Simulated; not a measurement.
Bond length: PBE against PBE0 for 6 species with Ge–Si bonds (Å; each level at its own relaxed geometries; where no basis is named, def2-TZVP; DFT functionals carry a dispersion term only where D3 is named). [GeH5Si]+ is here the isomer H3Ge–SiH2+.

```tsv
species	quantity	PBE
[GeH5Si]+, singlet	mean Ge–Si bond	2.408
GeH2Si2, [SiH]1=[Ge]=[SiH]1 (C2v), singlet	mean Ge–Si bond	2.393
Ge2H10Si2 (SMILES [GeH3][SiH2][SiH2][GeH3]), singlet	mean Ge–Si bond	2.394
GeH2(SiH3)2, singlet	mean Ge–Si bond	2.392
GeH5Si2 (charge +1), bonds 2 Ge–Si, 6 H–Si, 1 Si–Si (C2v), singlet	mean Ge–Si bond	2.498
germylsilane, singlet	mean Ge–Si bond	2.389
```

Problem. Predict the sign and size of the difference between PBE and PBE0 for these rows.

Solution. Over these rows PBE lies above PBE0 in 6 and below it in 0. Mean signed difference +0.013 Å (median +0.011), mean absolute 0.013 Å. Range: +0.001 ([GeH5Si]+, singlet) to +0.025 (GeH2Si2, [SiH]1=[Ge]=[SiH]1 (C2v), singlet); nearest: [GeH5Si]+, singlet.

| species | quantity | PBE | PBE0 | PBE − PBE0 |
|---|---|---|---|---|
| [GeH5Si]+, singlet | mean Ge–Si bond | 2.408 | 2.407 | +0.001 |
| germylsilane, singlet | mean Ge–Si bond | 2.389 | 2.379 | +0.010 |
| Ge2H10Si2 (SMILES [GeH3][SiH2][SiH2][GeH3]), singlet | mean Ge–Si bond | 2.394 | 2.383 | +0.011 |
| GeH2(SiH3)2, singlet | mean Ge–Si bond | 2.392 | 2.381 | +0.011 |
| GeH5Si2 (charge +1), bonds 2 Ge–Si, 6 H–Si, 1 Si–Si (C2v), singlet | mean Ge–Si bond | 2.498 | 2.481 | +0.017 |
| GeH2Si2, [SiH]1=[Ge]=[SiH]1 (C2v), singlet | mean Ge–Si bond | 2.393 | 2.368 | +0.025 |

PBE0 is itself an approximate functional, so these are differences between two approximations. How the rows were picked: each rests on the lowest structure that PBE0 found for a species, here main-group singlets alone whose bonds of this kind lie within 0.06 Å of each other, and only if it has the bonds drawn (isomer and cluster sets apart). 8 such values of this class stand on points that pass the checks (modes over 15 cm⁻¹, clear bonding, no singlet with degenerate open orbitals and, where defined, T1 under 0.022 for singlets or 0.03 for open shells and <S²> within 0.1 of the pure value); species with a large T1 in CCSD(T) are not taken. For 7 of them PBE reaches like points (same bonds, angles within 12°, torsions within 30°, angle sums at three-coordinate atoms within 8°) that pass too; the other 1 are left out, so the spread may be understated. These 6, one a species, are a random draw from those not tabulated elsewhere. Differences are taken before rounding.
